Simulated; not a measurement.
Reactions of CH6MgOSi, SMILES `[CH3][Mg][O][SiH3]`.

Calculated with an electronic-structure code (gas phase, PBE0-D4/def2-TZVP geometries, no zero-point term in ΔE). CCSD(T)/CBS is the MP2 limit (def2-TZVPP, def2-QZVPP) plus CCSD(T) − MP2 in def2-TZVPP, frozen cores. This one scheme is used for every species, atoms too. Functionals use def2-TZVPP. No spin–orbit coupling; open shells (•) take unrestricted orbitals. Spin–orbit coupling would lower the free atoms: a little for C, O, Si. def2 core potentials past Kr. For Mg, Sn outer-core shells are correlated without core-valence functions, so the limit isn't a true one: a few kJ/mol of doubt a bond, and 10 to 20 or more in all where bonds break to atoms. One conformer a species, not always the lowest.

| reaction | ωB97M-V (kJ/mol) | PBE0-D4 (kJ/mol) |
| --- | --- | --- |
| `[CH3][Mg][O][SiH3]` + `COBCl` → `[SiH3][O][Mg][Cl]` + `CBOC` | -120 | -120 |
| `[CH3][Mg][O][SiH3]` + H₂S → `[SiH3][O][Mg][SH]` + CH₄ | -144 | -147 |
| `[CH3][Mg][O][SiH3]` + `[SiH3]N[SiH3]` → `[SiH3][O][Mg][N]([SiH3])[SiH3]` + CH₄ | -102 | -105 |
| `[CH3][Mg][O][SiH3]` → C• + 6 H• + Mg (atom) + O• + Si• | 3313 | 3277 |
| `[CH3][Mg][O][SiH3]` + `NC(O)(F)F` → `OC(F)(F)N[SiH3]` + `[CH3][Mg][OH]` | 72 | 73 |
| `[CH3][Mg][O][SiH3]` + H–F → `[CH3][Mg][F]` + silanol | -28 | -26 |
| `[CH3][Mg][O][SiH3]` + `FC(F)(F)C1=CC(C(F)(F)F)=[O+][B-](Cl)(Cl)O1` → `[CH3][Mg-]1[O]C(C(F)(F)F)=CC(C(F)(F)F)=[O+]1` + `[SiH3]OB(Cl)Cl` | -114 | -113 |
| `[CH3][Mg][O][SiH3]` + silanol → `[SiH3][O][Mg][O][SiH3]` + CH₄ | -162 | -160 |
| `[CH3][Mg][O][SiH3]` + NH₃ → `[CH3][Mg][NH2]` + silanol | 103 | 103 |
| `[CH3][Mg][O][SiH3]` + `[NH2][SnH2][OH]` → `C[NH][SnH2][OH]` + `[MgH][O][SiH3]` | 66 | 64 |

Problem. Give the CCSD(T)/CBS values in the same order. (Best estimate.)

Solution. Computed: -120, -144, -113, 3350, 78, -16, -113, -171, 109, 74 kJ/mol.

Largest T1 diagnostic: 0.015, for `FC(F)(F)C1=CC(C(F)(F)F)=[O+][B-](Cl)(Cl)O1`.

Wall times of runs on species here (2 to 19 atoms): PBE0-D4/def2-TZVPP single point (24 runs), 0.15 to 5.5 s each on 2 to 11 threads, plus one NVIDIA H100 GPU for 3 of the runs; PBE0-D4/def2-TZVP vibrational analysis (20 runs), 1.2 s to 2.8 min each on 2 to 4 threads, plus one NVIDIA H100 GPU for one of the runs. They ran on various AMD EPYC, Arm Neoverse and Intel Xeon processors (where recorded). Some hosts and some GPUs were shared, so the times are rough. The program was a development build.
